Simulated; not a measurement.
# Nudged elastic band run: BClFH4N

The input (input.yaml):

```yaml
crystal:
  periodic: [false, false, false]
  atoms:
    - { symbol: B, position_ang: [0.011208, -0.16702, 0.161048] }
    - { symbol: F, position_ang: [0.214784, 0.639683, 1.253955] }
    - { symbol: H, position_ang: [0.955779, -0.281982, -0.596804] }
    - { symbol: Cl, position_ang: [-1.598717, 0.170594, -0.717495] }
    - { symbol: "N", position_ang: [-0.239888, -1.670036, 0.810102] }
    - { symbol: H, position_ang: [-0.402685, -2.358275, 0.071377] }
    - { symbol: H, position_ang: [0.561137, -1.96911, 1.374101] }
    - { symbol: H, position_ang: [-1.073417, -1.643354, 1.406614] }
basis:
  gaussian: { orbitals: def2-SVP }
hamiltonian:
  xc: b3lyp
  dispersion: d4
neb:
  order_check: false
  images: 7
  f_tol: 0.03
  max_iterations: 60
  initial_path: linear
  final_atoms:
    - { symbol: B, position_ang: [-0.01256009, -0.62591499, -0.39141153] }
    - { symbol: F, position_ang: [-0.43776583, 0.27771745, 2.34101406] }
    - { symbol: H, position_ang: [1.03291304, -0.05637277, -0.52493078] }
    - { symbol: Cl, position_ang: [-1.44614723, -0.063673, -1.25271501] }
    - { symbol: "N", position_ang: [-0.10904965, -1.75051822, 0.45057879] }
    - { symbol: H, position_ang: [-0.93943154, -2.33636179, 0.47125464] }
    - { symbol: H, position_ang: [0.72406839, -2.20184926, 0.81571186] }
    - { symbol: H, position_ang: [-0.3838261, -0.52252743, 1.85339597] }
```

Command:

```bash
$ dft run input.yaml --threads 1 --pin off --max-ram 2048MiB --backend cpu --events-out ev --progress --plain --runs-dir out
```

Output, in part (warnings, iteration lines, the closing report on the highest movable image, with atoms numbered from 0):

```
NEB end point (image 0): max|allowed force component| = 4.956e-3 eV/Å (the criterion of neb.relax_end_points is 1.000e-2)
NEB end point (image 8): max|allowed force component| = 2.138e-2 eV/Å (the criterion of neb.relax_end_points is 1.000e-2)
NEB iter   1: max|band force component| = 8.014e0 eV/Å  barrier→ = 3.4525 eV  barrier← = 2.3896 eV  Δτ_max = 0.2000 Å  (230 SCF iters)
NEB iter   2: max|band force component| = 2.993e0 eV/Å  barrier→ = 1.9615 eV  barrier← = 0.8987 eV  Δτ_max = 0.2000 Å  (197 SCF iters)
NEB iter   3: max|band force component| = 1.315e1 eV/Å  barrier→ = 2.4921 eV  barrier← = 1.4293 eV  Δτ_max = 0.0996 Å  (224 SCF iters)
NEB iter   4: max|band force component| = 3.400e0 eV/Å  barrier→ = 1.6515 eV  barrier← = 0.5886 eV  Δτ_max = 0.1999 Å  (198 SCF iters)
NEB iter   5: max|band force component| = 1.854e0 eV/Å  barrier→ = 1.5958 eV  barrier← = 0.5329 eV  Δτ_max = 0.1818 Å  (201 SCF iters)
NEB iter   6: max|band force component| = 2.101e0 eV/Å  barrier→ = 1.6376 eV  barrier← = 0.5747 eV  Δτ_max = 0.0606 Å  (210 SCF iters)
NEB iter   7: max|band force component| = 1.567e0 eV/Å  barrier→ = 1.4461 eV  barrier← = 0.3832 eV  Δτ_max = 0.0799 Å  (200 SCF iters)
NEB iter   8: max|band force component| = 7.173e-1 eV/Å  barrier→ = 1.4388 eV  barrier← = 0.3760 eV  Δτ_max = 0.0215 Å  (199 SCF iters)
NEB iter   9: max|band force component| = 5.407e-1 eV/Å  barrier→ = 1.4347 eV  barrier← = 0.3719 eV  CI = image 6  Δτ_max = 0.0930 Å  (185 SCF iters)
NEB iter  10: max|band force component| = 6.033e-1 eV/Å  barrier→ = 1.5080 eV  barrier← = 0.4451 eV  CI = image 6  Δτ_max = 0.0932 Å  (189 SCF iters)
NEB iter  11: max|band force component| = 7.806e-1 eV/Å  barrier→ = 1.5857 eV  barrier← = 0.5228 eV  CI = image 6  Δτ_max = 0.0472 Å  (201 SCF iters)
NEB iter  12: max|band force component| = 3.530e-1 eV/Å  barrier→ = 1.5531 eV  barrier← = 0.4902 eV  CI = image 6  Δτ_max = 0.0456 Å  (192 SCF iters)
NEB iter  13: max|band force component| = 1.940e-1 eV/Å  barrier→ = 1.5440 eV  barrier← = 0.4811 eV  CI = image 6  Δτ_max = 0.0235 Å  (182 SCF iters)
NEB iter  14: max|band force component| = 5.885e-2 eV/Å  barrier→ = 1.5443 eV  barrier← = 0.4814 eV  CI = image 6  Δτ_max = 0.0077 Å  (175 SCF iters)
NEB iter  15: max|band force component| = 2.353e-2 eV/Å  barrier→ = 1.5441 eV  barrier← = 0.4812 eV  CI = image 6  Δτ_max = 0.0000 Å  (328 SCF iters)
Total energy: -17465.94349419 eV, -641.8615845699 hartree
Atom 0 at    -0.057210    -0.426879    -0.020632 Å, force     0.006605    -0.012422    -0.016900 eV/Å
Atom 1 at    -0.439363     0.330298     1.553632 Å, force    -0.000002    -0.012494    -0.008314 eV/Å
Atom 2 at     1.025405     0.012063    -0.290956 Å, force     0.000749     0.006857     0.007576 eV/Å
Atom 3 at    -1.430902    -0.081159    -1.117989 Å, force    -0.000748     0.006319     0.007410 eV/Å
Atom 4 at    -0.125705    -1.744270     0.712963 Å, force    -0.013554    -0.009739     0.003656 eV/Å
Atom 5 at    -0.892857    -2.363057     0.454912 Å, force     0.004460     0.001747     0.002593 eV/Å
Atom 6 at     0.744018    -2.265285     0.803567 Å, force     0.001346     0.009127    -0.001408 eV/Å
Atom 7 at    -0.395184    -0.741212     1.667402 Å, force     0.001144     0.010604     0.005389 eV/Å
Dipole moment:     0.193713    -0.715836     0.231998 e Å
```

The run converged. Another band between the same ends (7 images) ends at a top of the same energy, where a vibrational analysis finds 1 clearly imaginary mode. The orbitals stay closed-shell, which can raise the energy where a bond breaks towards radicals; this wasn't checked here.

Final band (atoms are numbered from 1 in the order of the input):

```json
{"image": "0", "path coordinate (Å)": "0.00", "energy (eV)": "0.00", "B1–F2 (Å)": "1.37", "N5–H8 (Å)": "1.03", "F2–H8 (Å)": "2.63"}
{"image": "1", "path coordinate (Å)": "0.40", "energy (eV)": "0.01", "B1–F2 (Å)": "1.37", "N5–H8 (Å)": "1.03", "F2–H8 (Å)": "2.51"}
{"image": "2", "path coordinate (Å)": "0.81", "energy (eV)": "0.03", "B1–F2 (Å)": "1.37", "N5–H8 (Å)": "1.02", "F2–H8 (Å)": "2.41"}
{"image": "3", "path coordinate (Å)": "1.21", "energy (eV)": "0.05", "B1–F2 (Å)": "1.38", "N5–H8 (Å)": "1.02", "F2–H8 (Å)": "2.34"}
{"image": "4", "path coordinate (Å)": "1.62", "energy (eV)": "0.16", "B1–F2 (Å)": "1.40", "N5–H8 (Å)": "1.03", "F2–H8 (Å)": "1.97"}
{"image": "5", "path coordinate (Å)": "2.02", "energy (eV)": "0.82", "B1–F2 (Å)": "1.52", "N5–H8 (Å)": "1.11", "F2–H8 (Å)": "1.47"}
{"image": "6", "path coordinate (Å)": "2.43", "energy (eV)": "1.54", "B1–F2 (Å)": "1.79", "N5–H8 (Å)": "1.41", "F2–H8 (Å)": "1.08"}
{"image": "7", "path coordinate (Å)": "2.96", "energy (eV)": "1.18", "B1–F2 (Å)": "2.40", "N5–H8 (Å)": "1.77", "F2–H8 (Å)": "0.95"}
{"image": "8", "path coordinate (Å)": "3.49", "energy (eV)": "1.06", "B1–F2 (Å)": "2.91", "N5–H8 (Å)": "1.88", "F2–H8 (Å)": "0.94"}
```

The run took 4.3 min on 1 thread of Arm Neoverse V2, on a shared host, peak memory 0.15 GiB.
